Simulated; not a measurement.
Values are calculated unless marked as measured or tabulated.
All-electron atom: Lr4+ in [Rn] 5f13.

Code: a radial shooting solver on a logarithmic mesh with Libxc functionals. Model: Dirac Kohn-Sham, B86b exchange with PBE correlation, spin-unpolarised, spherical densities, finite nucleus; open shells fill j = l - 1/2 first; Fermi nuclear charge, rms radius 5.95 fm (estimated from 0.836 A^(1/3) + 0.57 fm).

Energy parts (eV):
part                       energy
total                 -1026563.47
kinetic                1351093.46
electron-nucleus      -2733388.85
Hartree                 371927.33
exchange-correlation    -16195.41

Orbitals (lengths in bohr, moments of r in powers of bohr):
| orbital | occ. | eigenvalue (eV) | <r^2> | <1/r> | <r> |
|---|---|---|---|---|---|
| 1s1/2 | 2 | -153306.2 | 0.0001871 | 152.6 | 0.01143 |
| 2s1/2 | 2 | -29984.61 | 0.002699 | 39.72 | 0.04704 |
| 2p1/2 | 2 | -29086.87 | 0.001800 | 39.88 | 0.03733 |
| 2p3/2 | 4 | -22255.89 | 0.002952 | 26.01 | 0.04918 |
| 3s1/2 | 2 | -7862.964 | 0.01759 | 14.21 | 0.1234 |
| 3p1/2 | 2 | -7438.415 | 0.01557 | 14.16 | 0.1149 |
| 3p3/2 | 4 | -5818.800 | 0.02156 | 10.48 | 0.1361 |
| 3d3/2 | 4 | -5152.215 | 0.01594 | 10.38 | 0.1165 |
| 3d5/2 | 6 | -4848.684 | 0.01750 | 9.735 | 0.1225 |
| 4s1/2 | 2 | -2161.104 | 0.07983 | 6.092 | 0.2656 |
| 4p1/2 | 2 | -1960.369 | 0.07834 | 5.992 | 0.2620 |
| 4p3/2 | 4 | -1514.912 | 0.1035 | 4.733 | 0.3018 |
| 4d3/2 | 4 | -1199.311 | 0.1000 | 4.562 | 0.2947 |
| 4d5/2 | 6 | -1121.694 | 0.1075 | 4.334 | 0.3058 |
| 4f5/2 | 6 | -705.9246 | 0.09568 | 4.103 | 0.2872 |
| 4f7/2 | 8 | -683.9861 | 0.09910 | 4.018 | 0.2925 |
| 5s1/2 | 2 | -539.0431 | 0.3214 | 2.780 | 0.5360 |
| 5p1/2 | 2 | -454.2450 | 0.3398 | 2.671 | 0.5498 |
| 5p3/2 | 4 | -335.8669 | 0.4491 | 2.184 | 0.6324 |
| 5d3/2 | 4 | -211.8771 | 0.5335 | 1.968 | 0.6854 |
| 5d5/2 | 6 | -194.4956 | 0.5771 | 1.875 | 0.7129 |
| 5f5/2 | 6 | -56.1893 | 1.056 | 1.401 | 0.9408 |
| 5f7/2 | 7 | -53.3943 | 1.119 | 1.361 | 0.9675 |
| 6s1/2 | 2 | -112.4494 | 1.503 | 1.171 | 1.161 |
| 6p1/2 | 2 | -85.9289 | 1.810 | 1.055 | 1.271 |
| 6p3/2 | 4 | -65.9646 | 2.551 | 0.8550 | 1.510 |
| 6d3/2 | 0 | -36.7187 | 4.518 | 0.6306 | 1.999 |
| 6d5/2 | 0 | -35.0973 | 4.913 | 0.6012 | 2.086 |
| 7s1/2 | 0 | -35.4776 | 7.599 | 0.4892 | 2.620 |

The highest occupied level is 5f7/2 at -53.394 eV. The electron density at the nucleus is 1.574e+07 e/bohr^3.

Run time: the run behind this needed 0.33 s of wall time on one thread (processor not recorded).
